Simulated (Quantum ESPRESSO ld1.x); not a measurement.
The numbers below are computed, except where a source is named.
Species: Os. Configuration: [Kr] 4d10 4f14 5s2 5p5 5d6 6s2 6p1 (not the ground configuration).

Code: ld1.x of Quantum ESPRESSO 7.5. Model: scalar-relativistic Kohn-Sham, LDA (Slater exchange, Perdew-Wang correlation), spin-polarised, spherical densities, point nucleus; open shells are filled with parallel spins first.

Energy parts (eV):
total: -469185.7
kinetic: 520027.7
electron-nucleus: -1162692.9
Hartree: 182408.6
exchange-correlation: -8929.1

Orbitals (lengths in bohr, moments of r in powers of bohr; r(90%) holds 90 % of the orbital's charge):
1s up: occ. 1; eigenvalue (eV) -73827.6; r(90%) 0.0324
1s down: occ. 1; eigenvalue (eV) -73827.4; r(90%) 0.0324
2s up: occ. 1; eigenvalue (eV) -12865.0; r(90%) 0.116
2s down: occ. 1; eigenvalue (eV) -12864.7; r(90%) 0.116
2p up: occ. 3; eigenvalue (eV) -11206.8; r(90%) 0.110
2p down: occ. 3; eigenvalue (eV) -11206.5; r(90%) 0.110
3s up: occ. 1; eigenvalue (eV) -2998.79; r(90%) 0.285
3s down: occ. 1; eigenvalue (eV) -2998.58; r(90%) 0.285
3p up: occ. 3; eigenvalue (eV) -2512.01; r(90%) 0.291
3p down: occ. 3; eigenvalue (eV) -2511.80; r(90%) 0.291
3d up: occ. 5; eigenvalue (eV) -1967.51; r(90%) 0.273
3d down: occ. 5; eigenvalue (eV) -1967.23; r(90%) 0.273
4s up: occ. 1; eigenvalue (eV) -637.847; r(90%) 0.620
4s down: occ. 1; eigenvalue (eV) -637.442; r(90%) 0.620
4p up: occ. 3; eigenvalue (eV) -478.148; r(90%) 0.668
4p down: occ. 3; eigenvalue (eV) -477.724; r(90%) 0.668
4d up: occ. 5; eigenvalue (eV) -279.930; r(90%) 0.733
4d down: occ. 5; eigenvalue (eV) -279.418; r(90%) 0.731
5s up: occ. 1; eigenvalue (eV) -99.2078; r(90%) 1.43
5s down: occ. 1; eigenvalue (eV) -96.4396; r(90%) 1.43
4f up: occ. 7; eigenvalue (eV) -59.5276; r(90%) 0.909
4f down: occ. 7; eigenvalue (eV) -58.7279; r(90%) 0.900
5p up: occ. 3; eigenvalue (eV) -58.0741; r(90%) 1.68
5p down: occ. 2; eigenvalue (eV) -54.9237; r(90%) 1.68
5d up: occ. 5; eigenvalue (eV) -11.8305; r(90%) 2.56
6s up: occ. 1; eigenvalue (eV) -9.0607; r(90%) 4.02
5d down: occ. 1; eigenvalue (eV) -8.7776; r(90%) 2.70
6s down: occ. 1; eigenvalue (eV) -7.3926; r(90%) 4.25
6p up: occ. 1; eigenvalue (eV) -2.9037; r(90%) 5.94
6p down: occ. 0; eigenvalue (eV) -1.9767; r(90%) 6.65
7s up: occ. 0; eigenvalue (eV) -0.4318; r(90%) 13.6
7s down: occ. 0; eigenvalue (eV) -0.2516; r(90%) 16.1

The highest occupied level is 6p up at -2.904 eV. The density falls to 0.001 e/bohr^3 at r = 4.84 bohr. Spin moment in Bohr magnetons: 6. Summed over all electrons, <r^2> = 75.77 bohr^2, which gives a Langevin (diamagnetic) susceptibility term of -60 x 10^-6 cm^3/mol.

Run time: the run behind this took 2.4 s of wall time on one thread (processor not recorded).
